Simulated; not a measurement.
Species: neutral tantalum. Configuration: [Kr] 4d10 4f14 5s2 5p5 5d3 6s2 7s1 (not the ground configuration).

Method: non-relativistic Kohn-Sham, PBE, spin-polarised, spherical densities, point nucleus; open shells are filled with parallel spins first (spin-orbit coupling, left out, can overturn this in heavy ions); relativity is left out, which matters for an element this heavy; computed with a radial shooting solver on a logarithmic mesh with Libxc functionals.

Energy parts (Ry):
| part | energy |
|---|---|
| total | -29604.1999 |
| kinetic | 29596.4401 |
| electron-nucleus | -70453.4726 |
| Hartree | 11851.9011 |
| exchange-correlation | -599.0685 |

Orbitals (lengths in bohr, moments of r in powers of bohr; <r^-3> diverges for s and p1/2):
orbital  occ.  eigenvalue (Ry)      <r>  <r^-3>       <r^4>
1s up       1        -4554.929  0.02075       -   8.353e-07
1s down     1        -4554.923  0.02075       -   8.352e-07
2s up       1        -746.7988  0.08774       -   0.0001367
2s down     1        -746.7841  0.08774       -   0.0001367
2p up       3        -715.3860  0.07423   13590  0.00008612
2p down     3        -715.3719  0.07423   13590  0.00008612
3s up       1        -170.1037   0.2232       -    0.004797
3s down     1        -170.0978   0.2232       -    0.004797
3p up       3        -155.5990   0.2132    2894    0.004291
3p down     3        -155.5916   0.2132    2894    0.004291
3d up       5        -128.5651   0.1871   508.9    0.002933
3d down     5        -128.5539   0.1871   508.8    0.002933
4s up       1        -34.19184   0.4988       -      0.1141
4s down     1        -34.17648   0.4988       -      0.1140
4p up       3        -28.17205   0.5067   653.5      0.1269
4p down     3        -28.15544   0.5066   653.4      0.1266
4d up       5        -17.22849   0.5256   98.90      0.1654
4d down     5        -17.20792   0.5252   98.97      0.1644
5s up       1         -5.13191    1.196       -       3.788
5s down     1         -4.93834    1.190       -       3.731
5p up       3         -3.41612    1.322   92.08       5.962
5p down     2         -3.20686    1.318   94.04       5.974
4f up       7         -3.06754   0.6176   18.17      0.5452
4f down     7         -3.02575   0.6118   18.35      0.5119
5d up       3         -0.90202    1.861   7.276       29.48
5d down     0         -0.70294    1.943   6.879       38.41
6s up       1         -0.64049    3.151       -       191.3
6s down     1         -0.56084    3.309       -       236.2
6p up       0         -0.32162    4.008   8.929       577.8
6p down     0         -0.27682    4.233   7.296       679.7
7s up       1         -0.11777    8.637       -        9465
6d up       0         -0.05594    9.103  0.1590       13800

The highest occupied level is 7s up at -1.602 eV. The configuration is held as typed, so some empty levels lie below it. The density falls to 0.001 e/bohr^3 at r = 4.69 bohr. Summed over all electrons, <r^2> = 144.1 bohr^2, which gives a Langevin (diamagnetic) susceptibility term of -114 x 10^-6 cm^3/mol. Virial ratio -V/T = 2.00026. Spin moment in Bohr magnetons: 5. The spin density at the nucleus is 1.119 e/bohr^3 (1s -0.207, 2s -0.106, 3s 0.016, 4s 0.200, 5s -2.639, 6s 2.314, 7s 1.540). The electron density at the nucleus is 2.784e+05 e/bohr^3.

The run behind this needed 0.25 s of wall time on one thread (processor not recorded).
